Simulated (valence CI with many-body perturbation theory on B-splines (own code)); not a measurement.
Energy levels of Og¹⁰⁵⁺

Computed by valence CI with perturbative core correlation (CI+MBPT): three valence electrons over a frozen Dirac-Fock core [Ne], a basis of 11 s, 11 p, 10 d, 8 f, 5 g, 2 h functions for each j, with the one-electron correlation potential Σ1, the two-electron term Σ2, the three-electron term Σ3, Breit, model QED; selected CI, second order for the rest, scaled by the run's own slope (own B-spline code, finite nucleus).

No measured spectrum was set against this ion. As an estimate, large intervals hold to a few tenths of a per cent, small ones and those within an open d or f shell to about a per cent. The start configuration was taken from a lighter ion of the sequence.

Levels 136 to 167 of 167, with energies above the lowest level, (3s^2 3p1/2) J=1/2. "Leading %" is the weight of the configuration and term that name the level; weights of strongly mixed levels are sums over their largest components and can fall short. In the jj column 3d3/2^4 stands for four electrons in 3d with j = 3/2. Lifetimes count E1, E2, E3, M1 and M2 decay at the calculated energies, and are blank where another channel may lead or the interval is too uncertain; long ones can be off by a factor of two.

```tsv
No.	Configuration	Term	J	E (× 10³ cm⁻¹)	Leading %	g	Second component	Lifetime	Leading jj
136	3p 3d2	2G°	7/2	111400	36	0.993	28 % 3p 3d2 2F°	1.41 fs	3p3/2 3d3/2^2 (100 %)
137	3p 3d2	4F°	5/2	111410	31	0.954	20 % 3p 3d2 2D°	1.39 fs	3p3/2 3d3/2^2 (100 %)
138	3p 3d2	4D°	1/2	111430	69	0.219	27 % 3p 3d2 2P°	1.36 fs	3p3/2 3d3/2^2 (100 %)
139	3p 3d2	2P°	3/2	111830	41	1.287	18 % 3p 3d2 4P°	1.37 fs	3p3/2 3d3/2^2 (100 %)
140	3p2 3d	2F	7/2	113670	50	1.217	40 % 3p2 3d 4D	1.80 fs	3p3/2^2 3d5/2 (100 %)
141	3p2 3d	4F	9/2	113680	66	1.221	34 % 3p2 3d 2G	1.83 fs	3p3/2^2 3d5/2 (100 %)
142	3p2 3d	2P	1/2	113870	65	1.026	21 % 3p2 3d 2S	1.76 fs	3p3/2^2 3d5/2 (100 %)
143	3p2 3d	2D	5/2	114140	73	1.176	18 % 3p2 3d 4D	1.80 fs	3p3/2^2 3d5/2 (100 %)
144	3p2 3d	2P	3/2	114250	46	1.181	24 % 3p2 3d 2D	1.76 fs	3p3/2^2 3d5/2 (100 %)
145	3p2 3d	2D	5/2	114300	51	1.185	24 % 3p2 3d 4P	1.78 fs	3p3/2^2 3d5/2 (100 %)
146	3d3	2D	3/2	114630	45	0.748	36 % 3d3 4F	1.47 fs	3d3/2^3 (100 %)
147	3p 3d2	4G°	9/2	116660	61	1.137	21 % 3p 3d2 2G°	2.04 fs	3p3/2 3d3/2 3d5/2 (100 %)
148	3p 3d2	4F°	7/2	116750	33	1.178	24 % 3p 3d2 4D°	2.00 fs	3p3/2 3d3/2 3d5/2 (100 %)
149	3p 3d2	2H°	11/2	116900	76	1.096	24 % 3p 3d2 4G°	2.13 fs	3p3/2 3d3/2 3d5/2 (100 %)
150	3p 3d2	2F°	5/2	116940	37	1.129	24 % 3p 3d2 4P°	1.98 fs	3p3/2 3d3/2 3d5/2 (100 %)
151	3p 3d2	4D°	3/2	116950	44	1.045	38 % 3p 3d2 2D°	1.96 fs	3p3/2 3d3/2 3d5/2 (100 %)
152	3p 3d2	2S°	1/2	116960	40	1.539	25 % 3p 3d2 4P°	1.95 fs	3p3/2 3d3/2 3d5/2 (100 %)
153	3p 3d2	4D°	5/2	116960	49	1.308	28 % 3p 3d2 4P°	1.98 fs	3p3/2 3d3/2 3d5/2 (100 %)
154	3p 3d2	2G°	7/2	117010	43	1.056	19 % 3p 3d2 4D°	2.03 fs	3p3/2 3d3/2 3d5/2 (100 %)
155	3p 3d2	2G°	7/2	117190	38	1.089	24 % 3p 3d2 4F°	2.01 fs	3p3/2 3d3/2 3d5/2 (100 %)
156	3p 3d2	2D°	5/2	117200	44	1.151	21 % 3p 3d2 4D°	1.98 fs	3p3/2 3d3/2 3d5/2 (100 %)
157	3p 3d2	2G°	9/2	117240	69	1.053	18 % 3p 3d2 2H°	2.06 fs	3p3/2 3d3/2 3d5/2 (100 %)
158	3p 3d2	2P°	3/2	117270	33	1.317	31 % 3p 3d2 4S°	1.95 fs	3p3/2 3d3/2 3d5/2 (100 %)
159	3p 3d2	2D°	3/2	117410	54	1.033	17 % 3p 3d2 4P°	1.98 fs	3p3/2 3d3/2 3d5/2 (100 %)
160	3p 3d2	2F°	5/2	117470	72	0.916	18 % 3p 3d2 2D°	1.99 fs	3p3/2 3d3/2 3d5/2 (100 %)
161	3p 3d2	2P°	1/2	117540	72	0.649	14 % 3p 3d2 4D°	1.97 fs	3p3/2 3d3/2 3d5/2 (100 %)
162	3d3	4F	5/2	120090	76	1.037	21 % 3d3 2D	2.20 fs	3d3/2^2 3d5/2 (100 %)
163	3d3	2H	9/2	120170	52	0.988	40 % 3d3 2G	2.30 fs	3d3/2^2 3d5/2 (100 %)
164	3d3	4P	3/2	120180	38	1.114	36 % 3d3 4F	2.18 fs	3d3/2^2 3d5/2 (100 %)
165	3d3	2G	7/2	120210	50	0.998	28 % 3d3 2F	2.25 fs	3d3/2^2 3d5/2 (100 %)
166	3d3	4P	1/2	120260	54	1.719	46 % 3d3 2P	2.17 fs	3d3/2^2 3d5/2 (100 %)
167	3d3	2D	5/2	120660	56	1.156	25 % 3d3 2F	2.19 fs	3d3/2^2 3d5/2 (100 %)
```

Where two levels of one J and parity lie close, their mixing, g and order are uncertain.

Run time: a run of the calculation behind this took 80 s of wall time on one thread of Arm Neoverse V1. The host was shared with other jobs, which can slow a run.
